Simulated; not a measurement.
Reactions of C8H18, SMILES `CCCCCCCC`.

Calculated with an electronic-structure code (gas phase, PBE0-D4/def2-TZVP geometries, no zero-point term in ΔE). CCSD(T)/CBS adds triple-zeta CCSD(T) − MP2 to the extrapolated MP2 energy (def2 sets, frozen cores). This one scheme is used for every species. Functionals use def2-TZVPP. B3LYP here is the variant with VWN-RPA as its local correlation; programs differ in this. Elements past krypton have def2 core potentials. For Sn outer-core shells are correlated without core-valence functions, which leaves a few kJ/mol of doubt a bond. Each species was taken in one conformer, which may not be the lowest.

```
                                               reaction  CCSD(T)/CBS(def2) (kcal/mol)
            `CCCCCCCC` + `N=C=S` → `CN=C=S` + `CCCCCCC`                           4.0
                    `CCCCCCCC` + H₂O → `CCCCCCCO` + CH₄                          10.0
  `CCCCCCCC` + `N[SiH](O)F` → `CO[SiH](N)F` + `CCCCCCC`                             ?
                    `CCCCCCCC` + H₂O → `CCCCO` + `CCCC`                          11.3
`CCCCCCCC` + `C=CCCCCCCCC` → `C=CCCCCCCCCCC` + `CCCCCC`                          -1.4
            `CCCCCCCC` + `CCCCN` → `CCCCNCCCC` + `CCCC`                             ?
    `CCCCCCCC` + `BN[SiH2]O` → `BN[SiH2]OC` + `CCCCCCC`                          14.3
 `CCCCCCCC` + `[NH2][SnH3]` → `CC[NH][SnH3]` + `CCCCCC`                           8.5
                 `CCCCCCCC` + HCl → `CCCCCCl` + propane                             ?
                `CCCCCCCC` + `OBF` → `CCOBF` + `CCCCCC`                          10.7
```

Task: Fill in the missing values. (Estimate.)

Result: the program gave: `CCCCCCCC` + `N[SiH](O)F` → `CO[SiH](N)F` + `CCCCCCC`: +13.8 kcal/mol; `CCCCCCCC` + `CCCCN` → `CCCCNCCCC` + `CCCC`: +4.9 kcal/mol; `CCCCCCCC` + HCl → `CCCCCCl` + propane: +3.3 kcal/mol.

Largest T1 diagnostic: 0.019, for `N=C=S`.

Wall-clock times of runs on species here (2 to 36 atoms): PBE0-D4/def2-TZVPP single point (25 runs), 0.2 to 12 s each on 2 to 11 threads, plus one NVIDIA H100 GPU for 8 of the runs; PBE0-D4/def2-TZVP vibrational analysis (15 runs), 0.8 s to 3.7 min each on 2 to 4 threads. They ran on various AMD EPYC, Arm Neoverse and Intel Xeon processors (where recorded). Some hosts and some GPUs were shared with other jobs. The program was a development build.
